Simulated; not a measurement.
Species: Mn+. Configuration: [Ar] 3d5 4s1. Calculated with a radial shooting solver on a logarithmic mesh with Libxc functionals: scalar-relativistic Kohn-Sham, BP86, spin-unpolarised, spherical densities, point nucleus.

Local quantities along the radius. ELF = 1/(1 + alpha^2) is the electron localisation function; alpha = (tau - tau_W)/tau_unif compares the Pauli kinetic energy density with that of the uniform gas; r v_xc is r times the local exchange-correlation potential (hartree bohr); 4 pi r^2 rho is in e/bohr. tau is taken from the large components.

r (bohr)    ELF    alpha   r v_xc  4 pi r^2 rho
0.003492  1.000  0.01636  -0.1151         1.490
0.004584  1.000  0.01734  -0.1356         2.408
0.006017  1.000  0.01890  -0.1616         3.827
0.007961  1.000  0.02143  -0.1950         6.022
0.01045   0.999  0.02532  -0.2344         9.079
0.01372   0.999  0.03165  -0.2808         13.17
0.01815   0.998  0.04298  -0.3349         18.33
0.02382   0.996  0.06363  -0.3909         23.64
0.03127   0.989   0.1061  -0.4454         28.06
0.04137   0.959   0.2078  -0.4925         30.06
0.0543    0.827   0.4572  -0.5222         28.67
0.07185   0.479    1.042  -0.5345         25.08
0.09431   0.277    1.616  -0.5411         23.16
0.1238    0.396    1.234  -0.6293         25.92
0.1638    0.702   0.6520  -0.7799         31.60
0.215     0.829   0.4548  -0.8688         32.60
0.2822    0.745   0.5845  -0.8565         24.98
0.3734    0.272    1.637  -0.7497         14.66
0.4901    0.197    2.016  -0.7487         11.68
0.6433    0.634   0.7591  -0.9699         14.34
0.8511    0.786   0.5210   -1.063         13.99
1.117     0.672   0.6979   -1.000         9.016
1.466     0.346    1.376  -0.8492         4.186
1.94      0.140    2.483  -0.7148         1.750
2.547     0.158    2.308  -0.6568        0.8588
3.343     0.258    1.694  -0.5854        0.3867
4.423     0.261    1.681  -0.4311        0.1081
5.805     0.120    2.713  -0.2350       0.01584
7.62      0.018    7.430  -0.2110      0.001018

On this mesh the ELF has minima near r = 0.094, 0.43, 2.2 bohr, which separate the shells, and maxima near 0.21 (0.83), 0.85 (0.79), 3.9 (0.28).

Run time: the calculation behind this took 0.13 s (wall time) on one thread (processor not recorded).
